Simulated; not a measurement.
Question: These are the eigenvalues of the occupied orbitals of an atom or ion with whole-number occupations (hartree). Calculated with a radial shooting solver on a logarithmic mesh with Libxc functionals: scalar-relativistic Kohn-Sham, LB94 model potential, spin-unpolarised, spherical densities, finite nucleus; Fermi nuclear charge, rms radius of each element as measured or else 0.836 A^(1/3) + 0.57 fm.

orbital  eigenvalue
1s        -3735.055
2s        -684.4092
2p        -579.0796
3s        -169.4266
3p        -139.7292
3d        -111.6202
4s        -41.32278
4p        -31.63964
4d        -21.09390
4f         -9.63727
5s         -8.64968
5p         -5.75526
5d         -2.58243
6s         -1.45968
6p         -0.83505

Which element is it, and in what charge state? The configuration may be excited.

Answer: Z = 87, francium, charge +1: Fr+ in [Rn]. The list shows which subshells hold electrons but not how many an open one holds; the 1s level, -3735.1 hartree, gives Z - s = 86.4 by -(Z - s)^2/2, which with screening and relativity narrows Z to a few neighbours, and the depths of the outer levels then fix element, charge and occupations together.

Time and hardware: the calculation behind this took 6.6 s (wall time) on one thread (processor not recorded).
